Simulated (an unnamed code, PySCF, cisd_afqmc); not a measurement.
System: BeO, charge 0, singlet. BeO (SMILES [Be]=[O]).
B3LYP-D3(BJ)/def2-TZVP minimum from the unnamed code:
```
Be
O 1 1.3266
```
Charge 0, spin multiplicity 1.

Atomisation energy term by term, kcal/mol (programs: unnamed code, cisd_afqmc). UHF or UKS for unpaired electrons; spin-orbit terms are left out. Correlated methods leave the cores frozen. No relativity. The Monte Carlo rows (phaseless AFQMC, CISD trial, step 0.005/hartree) carry one-sigma bars that omit the constraint's bias. Outlying blocks are dropped, and bars are widened where a walk drifts. Over all cases where full CI ran beside it in this data, AFQMC minus full CI had a median of +0.1 mEh and passed +0.4 mEh in a tenth of the cases. CBS(X,Y): correlation extrapolated as X^-3, Hartree-Fock from the larger set. A bracket is a step between two methods taken in the basis named. Full CI freezes restricted core orbitals, also for open shells; the composite that ends in it estimates full CI at the basis-set limit. For partners of very few electrons the exact lower level stands in for a higher one. The T1 diagnostic of BeO ([Be]=[O], singlet) reaches 0.045 in the sets run. The restricted determinant of Be ([Be], singlet) is unstable towards broken spin symmetry in at least one set run.

```json
[
 {"term": "Hartree-Fock", "basis": "def2-QZVPP", "kcal/mol": "37.67"},
 {"term": "CCSD correlation", "basis": "CBS(def2-TZVPP,def2-QZVPP)", "kcal/mol": "58.37"},
 {"term": "(T)", "basis": "CBS(def2-TZVPP,def2-QZVPP)", "kcal/mol": "8.54"},
 {"term": "CCSDT(Q) - CCSD(T)", "basis": "def2-QZVPP", "kcal/mol": "0.97"},
 {"term": "FCI - CCSDT(Q)", "basis": "def2-SVP", "kcal/mol": "-0.53"},
 {"term": "minus zero-point energy", "basis": "harmonic, PySCF's Hessian at B3LYP-D3(BJ)/def2-TZVP", "kcal/mol": "-2.19"},
 {"term": "sum: D0", "basis": "", "kcal/mol": "102.8"}
]
```

The step beyond CCSD(T) by other levels: FCI in def2-SVP 1.11; CCSDTQ in def2-SVP 1.18; AFQMC/CISD in def2-SVP 0.66 ± 0.25; CCSDT(Q) in def2-SVP 1.65; CCSDTQ in def2-TZVPP 0.70; AFQMC/CISD in def2-TZVPP 0.21 ± 0.26; CCSDT(Q) in def2-TZVPP 1.18; AFQMC/CISD in def2-QZVPP -0.23 ± 0.26 kcal/mol.
